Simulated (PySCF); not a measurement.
# A survey of ¹⁹F NMR shifts

PySCF 2.14 calculation with PBE0/pcSseg-1 with gauge-including orbitals and geometry: GFN2-xTB; non-relativistic, one computed conformer, in vacuum, equivalent nuclei averaged.

Shieldings were converted by a linear fit to measured shifts: ¹⁹F: δ = 146.13 − 0.903σ +14.6 on sp3 carbon (rms 6.0 ppm, 223 shifts, 7.0 ppm with the 5 outliers that the fit left out vs CFCl3, solution or neat liquid). Occasional misses reach two or three times the rms, and more in compound classes unlike the fitted ones.

Task: Give the ¹⁹F shifts of `Cc1nnncc1C(F)(F)F`, `F/C=C(/F)C[SiH3]`.

Result: 
| compound | environment | δ (ppm) |
| --- | --- | --- |
| Cc1nnncc1C(F)(F)F | fluorine of a CF3 group (×3) | -67.8 |
| [F:1]/[CH:2]=[C:3](/[F:4])[CH2:5][SiH3:6] | F4: vinylic fluorine | -153.1 |
| [F:1]/[CH:2]=[C:3](/[F:4])[CH2:5][SiH3:6] | F1: vinylic fluorine | -177.6 |

Task: Order these by ¹⁹F shift, lowest first.
A. CC#CC[SiH2]O/C=C\F
B. Cc1cnc(C(F)(F)F)nn1
C. CC#C[Si@@H]1OCC[C@H]1F
D. FC(F)(F)[Si@H]1CCC[SiH2]1

Result: C (-220.3 ppm, fluorine on an sp3 carbon), A (-178.4 ppm, vinylic fluorine), B (-67.4 ppm, fluorine of a CF3 group), D (-56.6 ppm, fluorine of a CF3 group).

Time and hardware: 6 timed runs behind this (PBE0/pcSseg-1 NMR shielding; inputs of 12 to 18 atoms) took 30 s to 2.2 min of wall time each (median 52 s), on one thread of various Arm Neoverse and Intel Xeon processors (where recorded). Some hosts were shared with other jobs.
